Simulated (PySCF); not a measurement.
Molfile (atoms numbered from 1):
```
C4H10AsF
     RDKit          3D

 16 15  0  0  0  0  0  0  0  0999 V2000
   -2.3142    0.0612    0.3839 C   0  0  0  0  0  0  0  0  0  0  0  0
   -0.8603    0.3921    0.1458 C   0  0  2  0  0  0  0  0  0  0  0  0
   -0.7791    1.3179   -0.8837 F   0  0  0  0  0  0  0  0  0  0  0  0
   -0.0107   -0.8109   -0.2186 C   0  0  0  0  0  0  0  0  0  0  0  0
    1.4184   -0.4600   -0.6059 C   0  0  0  0  0  0  0  0  0  0  0  0
    2.4551    0.3527    0.8813 As  0  0  0  0  0  3  0  0  0  0  0  0
   -2.8838    0.9743    0.6073 H   0  0  0  0  0  0  0  0  0  0  0  0
   -2.7509   -0.4117   -0.5089 H   0  0  0  0  0  0  0  0  0  0  0  0
   -2.4202   -0.6308    1.2324 H   0  0  0  0  0  0  0  0  0  0  0  0
   -0.4404    0.8847    1.0437 H   0  0  0  0  0  0  0  0  0  0  0  0
   -0.4980   -1.3356   -1.0594 H   0  0  0  0  0  0  0  0  0  0  0  0
   -0.0210   -1.5087    0.6363 H   0  0  0  0  0  0  0  0  0  0  0  0
    1.9655   -1.3722   -0.8886 H   0  0  0  0  0  0  0  0  0  0  0  0
    1.4210    0.2144   -1.4727 H   0  0  0  0  0  0  0  0  0  0  0  0
    1.9953    1.7869    0.6361 H   0  0  0  0  0  0  0  0  0  0  0  0
    3.7208    0.5604    0.0564 H   0  0  0  0  0  0  0  0  0  0  0  0
  1  2  1  0
  2  3  1  0
  2  4  1  0
  4  5  1  0
  5  6  1  0
  1  7  1  0
  1  8  1  0
  1  9  1  0
  2 10  1  1
  4 11  1  0
  4 12  1  0
  5 13  1  0
  5 14  1  0
  6 15  1  0
  6 16  1  0
M  END
```

Geometry: PBE0-D3(BJ)/def2-SVP; GIAO shifts from PySCF 2.14.0 with density-fitted response routines, gas phase, non-relativistic, averaged over equivalent atoms.

At B97-2/pcSseg-1 (176 basis functions, of the order of 28 core-seconds):
```csv
atoms,δ (ppm)
C2,86.7
C4,37.8
C1,23.2
C5,13.8
F3,-210.3
As6,209.7
H10,4.25
H15/H16,3.15
H14,2.61
H11,1.82
H7/H8/H9,1.29
H12,1.23
H13,1.09
```

Chemical shifts δ = σref − σ; 13C (σ = 183.69 ppm) and 1H (σ = 31.38 ppm) vs TMS; CFCl3 for 19F (σ = 178.12 ppm); AsH3 for 75As (σ = 1883.73 ppm), all at this level.

Task: Predict the values at PBE0/pcSseg-1 on the same geometry.

Result: 
```json
{"atoms": "C2", "δ at PBE0/pcSseg-1": "87.3", "change": "+0.6"}
{"atoms": "C4", "δ at PBE0/pcSseg-1": "38.1", "change": "+0.3"}
{"atoms": "C1", "δ at PBE0/pcSseg-1": "23.2", "change": "+0.0"}
{"atoms": "C5", "δ at PBE0/pcSseg-1": "12.7", "change": "-1.1"}
{"atoms": "F3", "δ at PBE0/pcSseg-1": "-211.8", "change": "-1.5"}
{"atoms": "As6", "δ at PBE0/pcSseg-1": "210.0", "change": "+0.3"}
{"atoms": "H10", "δ at PBE0/pcSseg-1": "4.25", "change": "+0.00"}
{"atoms": "H15/H16", "δ at PBE0/pcSseg-1": "3.18", "change": "+0.03"}
{"atoms": "H14", "δ at PBE0/pcSseg-1": "2.59", "change": "-0.02"}
{"atoms": "H11", "δ at PBE0/pcSseg-1": "1.82", "change": "+0.00"}
{"atoms": "H7/H8/H9", "δ at PBE0/pcSseg-1": "1.28", "change": "-0.01"}
{"atoms": "H12", "δ at PBE0/pcSseg-1": "1.22", "change": "-0.01"}
{"atoms": "H13", "δ at PBE0/pcSseg-1": "1.09", "change": "+0.00"}
```

Chemical shifts δ = σref − σ; 13C (σ = 184.41 ppm) and 1H (σ = 31.27 ppm) against TMS; 19F (σ = 177.25 ppm) against CFCl3; 75As (σ = 1910.42 ppm) against AsH3, all at this level.

The largest change is at F3 (fluorine on an sp3 carbon). Cost: 176 basis functions, of the order of 30 core-seconds. The order of the carbon signals is the same at both levels.

Relativistic effects, spin–orbit coupling among them, are left out; they matter for As and for the light atoms bonded to it. Unscaled 19F shifts against computed CFCl3 carry errors that often reach 10 to 50 ppm.
